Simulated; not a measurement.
Results at the PBE0-D4/def2-TZVP geometry: LUMO energy (PBE0/def2-TZVPP) -1.31 eV; size of the dipole moment (ωB97M-V/def2-TZVPP) 1.44 D; LUMO energy (PBE/def2-TZVPP) -2.03 eV.

Each molecule was computed in one conformer, which needn't be the lowest.

Q: Which molecule gave them?
A. `CC(C)(C)[O][Ge][O]C(C)(C)C`
B. `C[S][Ge][S]C`
C. `C[S][Ge][NH2]`
D. `[CH3][Ge][O][SiH3]`

A: A. The others give `[CH3][Ge][O][SiH3]`: -2.13, 1.18, -2.94; `C[S][Ge][S]C`: -1.93, 1.66, -2.60; `C[S][Ge][NH2]`: -1.33, 0.90, -2.05.

Wall times of runs on species here: PBE0-D4/def2-TZVP vibrational analysis (2 runs), 2.8 to 7.9 min each. They ran on 2 threads of AMD EPYC 7R13 (where recorded), plus one NVIDIA H100 GPU for one of the runs. Some shared hosts and GPUs; development build.
